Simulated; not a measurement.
The same substitution along the group F, Cl, Br, I.

Program: an electronic-structure code. Geometries: PBE0-D4/def2-TZVP. ΔE: electronic, gas phase. CCSD(T)/CBS is the MP2 limit (def2-TZVPP, def2-QZVPP) plus CCSD(T) − MP2 in def2-TZVPP, frozen cores. This one scheme is used for every species. DFT in def2-TZVPP. def2 core potentials past Kr. For Br, I outer-core shells are correlated without core-valence functions, which leaves a few kJ/mol of doubt a bond. Scalar relativity is left out up to krypton. Each species was taken in one conformer, which may not be the lowest.

```json
{"reaction": "`CC(C)(C)F` + `CC(C)CO` → `CC(C)COC(C)(C)C` + H–F", "ωB97M-V (kJ/mol)": "10", "PBE-D4 (kJ/mol)": "11", "PBE0-D4 (kJ/mol)": "8", "CCSD(T)/CBS(def2) (kJ/mol)": "0"}
{"reaction": "`CC(C)(C)Cl` + `CC(C)CO` → `CC(C)COC(C)(C)C` + HCl", "ωB97M-V (kJ/mol)": "12", "PBE-D4 (kJ/mol)": "17", "PBE0-D4 (kJ/mol)": "15", "CCSD(T)/CBS(def2) (kJ/mol)": "14"}
{"reaction": "`CC(C)(C)Br` + `CC(C)CO` → `CC(C)COC(C)(C)C` + HBr", "ωB97M-V (kJ/mol)": "16", "PBE-D4 (kJ/mol)": "22", "PBE0-D4 (kJ/mol)": "20", "CCSD(T)/CBS(def2) (kJ/mol)": "23"}
{"reaction": "`CC(C)(C)I` + `CC(C)CO` → `CC(C)COC(C)(C)C` + HI", "ωB97M-V (kJ/mol)": "16", "PBE-D4 (kJ/mol)": "26", "PBE0-D4 (kJ/mol)": "23", "CCSD(T)/CBS(def2) (kJ/mol)": "30"}
```

Largest T1 diagnostic: 0.010, for `CC(C)(C)F`.

Wall times of runs on species here (2 to 14 atoms): CCSD(T)/def2-QZVPP single point (4 runs), 0.75 to 6.5 s each on 2 threads; PBE0-D4/def2-TZVP vibrational analysis (8 runs), 1.2 s to 3.6 min each on 2 to 4 threads, plus one NVIDIA H100 GPU for 2 of the runs. They ran on various AMD EPYC and Intel Xeon processors (where recorded). Some hosts and some GPUs were shared with other jobs. The program was a development build.
